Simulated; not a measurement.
Method: frozen-core CCSD(T)/def2-TZVPP // r2SCAN-D4/def2-SVP run with an electronic-structure code.

Input:
```yaml
crystal:
  periodic: [false, false, false]
  atoms:
    - { symbol: Y, position_ang: [0.0289, 0.103328, -0.130499] }
    - { symbol: O, position_ang: [1.970102, 0.331318, -0.690886] }
    - { symbol: H, position_ang: [2.884673, 0.43919, -0.954855] }
    - { symbol: O, position_ang: [-1.076232, -1.425739, -0.889074] }
    - { symbol: H, position_ang: [-1.598015, -2.145574, -1.245929] }
    - { symbol: O, position_ang: [-0.806929, 1.406421, 1.187668] }
    - { symbol: H, position_ang: [-1.199083, 2.021519, 1.80865] }
basis:
  gaussian: { orbitals: def2-TZVPP }
correlation:
  method: ccsd_t
```

Output:

```
Functional definition: HF
1228 factors; integrals over basis functions are off by at most 6.5e-4 eV
mean field evaluation 1: about -7188.9736 eV, gradient 7.4e1 eV
mean field evaluation 2: about -7189.0533 eV, gradient 7.4e1 eV
mean field evaluation 4: about -7198.2202 eV, gradient 2.1e0 eV
mean field evaluation 8: about -7198.2801 eV, gradient 1.4e-1 eV
mean field evaluation 16: about -7193.0160 eV, gradient 5.8e1 eV
mean field -7198.28017564 eV, -264.5319172853 hartree, gradient 2.4e-6 eV, S^2 0.000000; 0 other end points of the search recorded, 0 dependent functions left out
3 core orbitals not correlated
reference -7198.28017564 eV, -264.5319172853 hartree; 16, 16 occupied and 172, 172 virtual orbitals, 1228 factors
second order -27.16730827 eV of doubles, -0.00000000 eV of singles
cycle   1  -26.51664790 eV  change    6.5e-1 eV  update   1.3e-1
cycle   2  -27.07852286 eV  change   -5.6e-1 eV  update   4.2e-2
cycle   3  -27.24435080 eV  change   -1.7e-1 eV  update   2.0e-2
cycle   4  -27.22792337 eV  change    1.6e-2 eV  update   5.8e-3
cycle   5  -27.22346342 eV  change    4.5e-3 eV  update   2.1e-3
cycle   6  -27.22455488 eV  change   -1.1e-3 eV  update   6.4e-4
cycle   7  -27.22424262 eV  change    3.1e-4 eV  update   2.0e-4
cycle   8  -27.22408458 eV  change    1.6e-4 eV  update   6.8e-5
cycle   9  -27.22408219 eV  change    2.4e-6 eV  update   2.3e-5
perturbative correction -0.96024913 eV, -0.0352885048 hartree
Total energy: -7226.46450697 eV, -265.5676723574 hartree
```

Cost: very roughly 3 core-minutes.
